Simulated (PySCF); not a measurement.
CH3F3GeO2Si

CH3F3GeO2Si is a carbene (divalent C1, bonded to 2 O), neutral, triplet. The structure, one conformer, was relaxed in the gas phase by PBE0-D3(BJ)/def2-SVP. No frequency run checks that it is a minimum.

This triplet is an excited state: in a carbene with lone-pair donors on the centre (O, O) the singlet is known to lie well below it (the gap isn't computed here), so the molecule in its ground state shows no EPR spectrum.

SMILES: F[Si](F)(F)O[C][O][GeH3]

```tsv
atom	x (Å)	y (Å)	z (Å)
C1	0.001	1.590	0.197
O2	0.714	0.767	0.933
Ge3	2.084	-0.263	0.250
O4	-1.278	1.338	-0.178
Si5	-1.989	-0.119	-0.335
F6	-2.586	-0.656	1.038
F7	-0.932	-1.204	-0.852
F8	-3.180	-0.005	-1.381
H9	1.863	-0.364	-1.264
H10	3.374	0.484	0.610
H11	1.962	-1.596	0.993
```

EPR values by unrestricted B3LYP, IGLO-III on C F O Si, def2-TZVP-core on Ge, pcH-1 on H (-core: s and p functions uncontracted, three tight s functions added).

Predict g and the largest hyperfine couplings. Where does the spin sit?

g = 2.0008, 2.0019, 2.0028. The zero-field splitting dominates the spectrum: D = 0.43 cm⁻¹, |E| = 0.14 cm⁻¹ (spin-spin and spin-orbit parts, DFT, rough). The spin sits on C1 (85 %, bonded to 2 O) by Mulliken populations.
```json
{"atom": "C1", "isotope": "13C", "isotropic (MHz)": "497.8", "dipolar, principal values (MHz)": "-68.6, 3.3, 65.3"}
{"atom": "O4", "isotope": "17O", "isotropic (MHz)": "-95.8", "dipolar, principal values (MHz)": "-11.7, -2.0, 13.6"}
{"atom": "O2", "isotope": "17O", "isotropic (MHz)": "-50.1", "dipolar, principal values (MHz)": "-23.3, 2.6, 20.8"}
{"atom": "Si5", "isotope": "29Si", "isotropic (MHz)": "-48.8", "dipolar, principal values (MHz)": "-3.9, 0.6, 3.3"}
{"atom": "Ge3", "isotope": "73Ge", "isotropic (MHz)": "-30.2", "dipolar, principal values (MHz)": "-3.4, 1.6, 1.7"}
{"atom": "F6", "isotope": "19F", "isotropic (MHz)": "18.7", "dipolar, principal values (MHz)": "-7.1, -6.3, 13.4"}
```

How do the isotropic couplings move with BHandHLYP?

C1 497.8 to 533.7 MHz, O4 -95.8 to -95.4 MHz, O2 -50.1 to -49.1 MHz, Si5 -48.8 to -41.7 MHz.

Hyperfine couplings lack scalar relativity, which matters from Cu on.

The 2 runs behind this took 8.2 min in all, one thread each of Intel Xeon 6975P-C on a shared host, launched as `OMP_NUM_THREADS=1 python cluster_run.py task.json out`.
